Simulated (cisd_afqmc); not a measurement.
Input (AFQMC/CISD/cc-pVDZ; cisd_afqmc is a phaseless AFQMC code with CISD trial states that reads the integrals written by the unnamed code):

Unnamed-code input:
```python
import cisd_afqmc

open("ham.yaml", "w").write("""\
crystal:
  periodic: [false, false, false]
  atoms:
    - {symbol: C, position_ang: [-0.39939349, -0.15958855, -0.14462197]}
    - {symbol: N, position_ang: [0.61200599, 0.40606360, 0.37172192]}
    - {symbol: H, position_ang: [-0.19205667, -1.30300741, -0.45637684]}
    - {symbol: H, position_ang: [-1.49609363, -0.02967461, -0.01373697]}
    - {symbol: H, position_ang: [-0.19953069, -0.55223187, -1.26420780]}
basis:
  gaussian:
    orbitals: cc-pVDZ
magnetization: {spin_polarized: false}
correlation: {method: ccsd, electrons: outside_noble_gas, hamiltonian_folder: ham}
""")
rep = cisd_afqmc.dft("ham.yaml")
e_ccsd = rep["correlation"]["coupled_cluster"]["energy"]["hartree"]
out = cisd_afqmc.run("ham", e_ccsd, trial="CISD", walkers=2000, populations=1, threads=12, dt=0.005, steps=40, early=24, settle=10, least=100,
    cut=5e-5, rank_cut=2e-4, target=0.0004, seconds=1000, seed=4, memory=62639, gpu=True)
```

Output:

```
orbitals 41, occupied [6], factors 236 of 397, rank of the doubles 114 of 210
E(HF) = -93.874995
E(CCSD) on the cut factors = -94.197452, shift to the whole factors -0.000013
Energy of the trial state on the determinant = -94.197433
  tau behind 7.2 of longer steps, mean of the populations' last blocks
   2.0  -94.21030
   4.0  -94.21110
   6.0  -94.21165
   8.0  -94.21172
  10.0  -94.21061
  12.0  -94.21175
  14.0  -94.21126
  16.0  -94.21182
  18.0  -94.21193
  20.0  -94.21201
  22.0  -94.21186
blocks 100 (0 outliers left out), error by blocks joined: 1: 0.00012, 2: 0.00014, 4: 0.00016, 8: 0.00017
E(AFQMC/CISD) = -94.21157 +/- 0.00017
```
